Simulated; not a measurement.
Rn2+, 84 electrons, occupied as [Hg] 6p3 7p1 (not the ground configuration).

Calculated with a radial shooting solver on a logarithmic mesh with Libxc functionals: scalar-relativistic Kohn-Sham, r2SCAN, spin-unpolarised, spherical densities, finite nucleus; meta-GGA in the generalised Kohn-Sham scheme; Fermi nuclear charge, rms radius 5.6915 fm.

Energy parts (eV):
| part | energy |
|---|---|
| total | -640782.79 |
| kinetic | 734314.97 |
| electron-nucleus | -1605126.16 |
| Hartree | 241433.99 |
| exchange-correlation | -11405.59 |

Orbitals (lengths in bohr, moments of r in powers of bohr; <r^-3> diverges for s and p1/2):
[
 {"orbital": "1s", "occ.": "2", "eigenvalue (eV)": "-98694.93", "<r^4>": "2.787e-07", "<r^-3>": "-"},
 {"orbital": "2s", "occ.": "2", "eigenvalue (eV)": "-18026.59", "<r^4>": "0.00003937", "<r^-3>": "-"},
 {"orbital": "2p", "occ.": "6", "eigenvalue (eV)": "-15291.77", "<r^4>": "0.00003380", "<r^-3>": "35860"},
 {"orbital": "3s", "occ.": "2", "eigenvalue (eV)": "-4453.633", "<r^4>": "0.001397", "<r^-3>": "-"},
 {"orbital": "3p", "occ.": "6", "eigenvalue (eV)": "-3677.213", "<r^4>": "0.001598", "<r^-3>": "8493"},
 {"orbital": "3d", "occ.": "10", "eigenvalue (eV)": "-2930.490", "<r^4>": "0.001231", "<r^-3>": "994.5"},
 {"orbital": "4s", "occ.": "2", "eigenvalue (eV)": "-1089.116", "<r^4>": "0.02948", "<r^-3>": "-"},
 {"orbital": "4p", "occ.": "6", "eigenvalue (eV)": "-833.8823", "<r^4>": "0.03994", "<r^-3>": "2144"},
 {"orbital": "4d", "occ.": "10", "eigenvalue (eV)": "-551.6710", "<r^4>": "0.05219", "<r^-3>": "225.4"},
 {"orbital": "4f", "occ.": "14", "eigenvalue (eV)": "-244.6497", "<r^4>": "0.07204", "<r^-3>": "47.91"},
 {"orbital": "5s", "occ.": "2", "eigenvalue (eV)": "-230.5988", "<r^4>": "0.6271", "<r^-3>": "-"},
 {"orbital": "5p", "occ.": "6", "eigenvalue (eV)": "-156.1767", "<r^4>": "1.058", "<r^-3>": "442.0"},
 {"orbital": "5d", "occ.": "10", "eigenvalue (eV)": "-72.6515", "<r^4>": "2.699", "<r^-3>": "34.78"},
 {"orbital": "6s", "occ.": "2", "eigenvalue (eV)": "-45.7597", "<r^4>": "18.20", "<r^-3>": "-"},
 {"orbital": "6p", "occ.": "3", "eigenvalue (eV)": "-29.0763", "<r^4>": "41.10", "<r^-3>": "65.22"},
 {"orbital": "7s", "occ.": "0", "eigenvalue (eV)": "-13.3895", "<r^4>": "554.6", "<r^-3>": "-"},
 {"orbital": "6d", "occ.": "0", "eigenvalue (eV)": "-12.7208", "<r^4>": "262.2", "<r^-3>": "3.167"},
 {"orbital": "7p", "occ.": "1", "eigenvalue (eV)": "-9.9436", "<r^4>": "1129", "<r^-3>": "10.67"}
]

The highest occupied level is 7p at -9.944 eV. The configuration is held as typed, so some empty levels lie below it. The density falls to 0.001 e/bohr^3 at r = 4.95 bohr. The electron density at the nucleus is 4.092e+06 e/bohr^3 (large components only). Summed over all electrons, <r^2> = 77.76 bohr^2, which gives a Langevin (diamagnetic) susceptibility term of -61.6 x 10^-6 cm^3/mol.

The run behind this needed 0.15 s of wall time on one thread (processor not recorded).
